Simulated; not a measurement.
Reactions of C$_{2}$H$_{6}$AlBr (`[AlH2][CH2]CBr`).

Program: an electronic-structure code. Geometries: PBE0-D4/def2-TZVP. ΔE: electronic, gas phase. CCSD(T)/CBS is the MP2 limit (def2-TZVPP, def2-QZVPP) plus CCSD(T) − MP2 in def2-TZVPP, frozen cores. This one scheme is used for every species. Elements past krypton have def2 core potentials. For Br, Ga, I, Se outer-core shells are correlated without core-valence functions, which leaves a few kJ/mol of doubt a bond. Scalar relativity is left out up to krypton. One conformer a species, not always the lowest.

Question: Order these by ΔE at CCSD(T)/CBS, lowest first. (Best estimate.)
A. `[AlH2][CH2]CBr` + HI → `[AlH2][CH2]CI` + HBr
B. `[AlH2][CH2]CBr` + `[OH][GaH2]` → `[AlH2][O][GaH2]` + `CCBr`
C. `[AlH2][CH2]CBr` + H–F → `FCBr` + `[CH3][AlH2]`
D. `[AlH2][CH2]CBr` + `SBS` → `[AlH2][S]BS` + `CCBr`
E. `[AlH2][CH2]CBr` + `CCCCC` → `CCCCCCCBr` + `[AlH3]`
F. `[AlH2][CH2]CBr` + H₂Se → `[AlH2][SeH]` + `CCBr`
G. `[AlH2][CH2]CBr` + `BN` → `NBCBr` + `[CH3][AlH2]`
H. `[AlH2][CH2]CBr` + `BBO` → `BB[O][AlH2]` + `CCBr`

Answer: B (-163.2 kJ/mol), H (-148.5 kJ/mol), F (-140.0 kJ/mol), D (-115.7 kJ/mol), G (-57.2 kJ/mol), A (-12.1 kJ/mol), E (+30.2 kJ/mol), C (+54.1 kJ/mol).

Largest T1 diagnostic: 0.015, for `[OH][GaH2]`.

Wall-clock times of runs on species here: PBE0-D4/def2-TZVP vibrational analysis (17 runs), 1.2 s to 2.4 min each. They ran on 2 to 4 threads of various AMD EPYC and Arm Neoverse processors (where recorded). Some shared hosts; development build.
